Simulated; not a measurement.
Compare A (`CO[Si](O)Cl`•) with its isomer B (`[CH2][Si](O)(O)Cl`•).

Isolated molecules relaxed with PBE0-D4/def2-TZVP; ΔE leaves out vibrations. CCSD(T)/CBS is the MP2 limit (def2-TZVPP, def2-QZVPP) plus CCSD(T) − MP2 in def2-TZVPP, frozen cores. Functionals use def2-TZVPP. B3LYP here is the variant with VWN-RPA as its local correlation; programs differ in this. No spin–orbit coupling; open shells (•) take unrestricted orbitals. Each species was taken in one conformer, which may not be the lowest.

A:

Z-matrix (Å, degrees):
```
C
O 1 1.414
H 1 1.094 2 111.0
H 1 1.093 2 111.1 3 -121.6
H 1 1.090 2 107.8 3 119.0
Si 2 1.634 1 126.5 3 69.6
Cl 6 2.071 2 109.6 1 49.3
O 6 1.631 2 106.4 1 168.9
H 8 0.961 6 116.1 2 -5.4
```

B:

```xyz
9

C     0.7559    0.3288    1.3017
Si   -0.0787    0.0371   -0.2920
O    -1.2475    1.1484   -0.4913
O    -0.7648   -1.4416   -0.4092
Cl    1.3303    0.1962   -1.7948
H     0.4451   -0.1761    2.2106
H     1.5863    1.0176    1.4088
H    -1.8219    1.0602   -1.2545
H    -0.2047   -2.1707   -0.6793
```

(1) Which isomer does CCSD(T)/CBS put lower? Give the gap. (An estimate is asked.)

(2) Give E(B) − E(A) in kcal/mol with CCSD(T)/def2-TZVPP, PBE0-D4, ωB97M-V, PBE-D4, B3LYP-D4, r2SCAN-D4, MP2/def2-TZVPP. (Estimate.)

Largest T1 diagnostic: 0.013.

## Answers

(1) The program gave: B, by 18.2 kcal/mol.

(2) The program gave: CCSD(T)/def2-TZVPP -17.7, PBE0-D4 -15.4, ωB97M-V -18.2, PBE-D4 -12.1, B3LYP-D4 -15.1, r2SCAN-D4 -17.2, MP2/def2-TZVPP -16.8. None reverses the order clearly.

In def2-TZVPP, CCSD(T) changes the Hartree–Fock value by +4.4 kcal/mol (the triples alone add +1.0 kcal/mol) and MP2 changes it by +5.3 kcal/mol. From PBE to PBE0 (25 % exact exchange), in def2-TZVPP and without D4, E(B) − E(A) moves by −3.3 kcal/mol.

Wall times of runs on species here (9 atoms): PBE-D4/def2-TZVPP single point (2 runs), 4.5 to 5.5 s each on 2 threads; CCSD(T)/def2-TZVPP single point (2 runs), 6 to 8 s each on one NVIDIA H100 GPU, with 2 threads; r2SCAN-D4/def2-TZVPP single point (2 runs), 9 to 11 s each on 2 threads; PBE0-D4/def2-TZVP relaxation (2 runs), 20 to 43 s each on one NVIDIA H100 GPU, with 2 threads. The processor was AMD EPYC 7R13. The hosts and some GPUs were shared, and the program was a development build.
